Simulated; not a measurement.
All-electron atom: the erbium ion Er4+ in [Xe] 4f10.

All-electron calculation, scalar-relativistic Kohn-Sham, AM05, spin-polarised, spherical densities, finite nucleus; open shells are filled with parallel spins first (spin-orbit coupling, left out, can overturn this in heavy ions); Fermi nuclear charge, rms radius 5.2516 fm. Program: a radial shooting solver on a logarithmic mesh with Libxc functionals.

Energy parts (eV):
part                      energy
total                 -355759.08
kinetic                385564.36
electron-nucleus      -869804.17
Hartree                135770.29
exchange-correlation    -7289.56

Orbitals (lengths in bohr, moments of r in powers of bohr; r(max) is where P^2 peaks):
1s down: occ. 1; eigenvalue (eV) -57367.81; <r> 0.02038; r(max) 0.01287
1s up: occ. 1; eigenvalue (eV) -57367.81; <r> 0.02038; r(max) 0.01287
2s up: occ. 1; eigenvalue (eV) -9685.383; <r> 0.08652; r(max) 0.07329
2s down: occ. 1; eigenvalue (eV) -9685.301; <r> 0.08652; r(max) 0.07329
2p up: occ. 3; eigenvalue (eV) -8576.290; <r> 0.07675; r(max) 0.05958
2p down: occ. 3; eigenvalue (eV) -8576.231; <r> 0.07675; r(max) 0.05958
3s up: occ. 1; eigenvalue (eV) -2214.812; <r> 0.2256; r(max) 0.2074
3s down: occ. 1; eigenvalue (eV) -2212.867; <r> 0.2255; r(max) 0.2073
3p up: occ. 3; eigenvalue (eV) -1877.366; <r> 0.2247; r(max) 0.2041
3p down: occ. 3; eigenvalue (eV) -1875.426; <r> 0.2246; r(max) 0.2040
3d up: occ. 5; eigenvalue (eV) -1453.872; <r> 0.2040; r(max) 0.1664
3d down: occ. 5; eigenvalue (eV) -1452.373; <r> 0.2038; r(max) 0.1663
4s up: occ. 1; eigenvalue (eV) -482.6013; <r> 0.5073; r(max) 0.4737
4s down: occ. 1; eigenvalue (eV) -478.7527; <r> 0.5075; r(max) 0.4736
4p up: occ. 3; eigenvalue (eV) -371.2241; <r> 0.5375; r(max) 0.4949
4p down: occ. 3; eigenvalue (eV) -367.4457; <r> 0.5378; r(max) 0.4949
4d up: occ. 5; eigenvalue (eV) -221.9075; <r> 0.5794; r(max) 0.5105
4d down: occ. 5; eigenvalue (eV) -218.2049; <r> 0.5802; r(max) 0.5106
5s up: occ. 1; eigenvalue (eV) -100.1779; <r> 1.198; r(max) 1.087
5s down: occ. 1; eigenvalue (eV) -98.4619; <r> 1.208; r(max) 1.094
5p up: occ. 3; eigenvalue (eV) -72.1298; <r> 1.374; r(max) 1.223
5p down: occ. 3; eigenvalue (eV) -70.8815; <r> 1.387; r(max) 1.233
4f up: occ. 7; eigenvalue (eV) -57.8144; <r> 0.7217; r(max) 0.4997
4f down: occ. 3; eigenvalue (eV) -54.4123; <r> 0.7348; r(max) 0.5013
5d up: occ. 0; eigenvalue (eV) -38.3695; <r> 1.849; r(max) 1.577
5d down: occ. 0; eigenvalue (eV) -37.7956; <r> 1.874; r(max) 1.597
6s up: occ. 0; eigenvalue (eV) -33.3300; <r> 2.707; r(max) 2.527
6s down: occ. 0; eigenvalue (eV) -33.0678; <r> 2.725; r(max) 2.546

The highest occupied level is 4f down at -54.412 eV. The spin density at the nucleus is 0.67 e/bohr^3 (1s 0.01, 2s -1.30, 3s -13.92, 4s 3.88, 5s 11.99). The electron density at the nucleus is 9.172e+05 e/bohr^3 (large components only). Spin moment in Bohr magnetons: 4. The density falls to 0.001 e/bohr^3 at r = 2.97 bohr. Summed over all electrons, <r^2> = 30.26 bohr^2, which gives a Langevin (diamagnetic) susceptibility term of -24 x 10^-6 cm^3/mol.

Time and hardware: the calculation behind this took 0.36 s of wall time on one thread (processor not recorded).
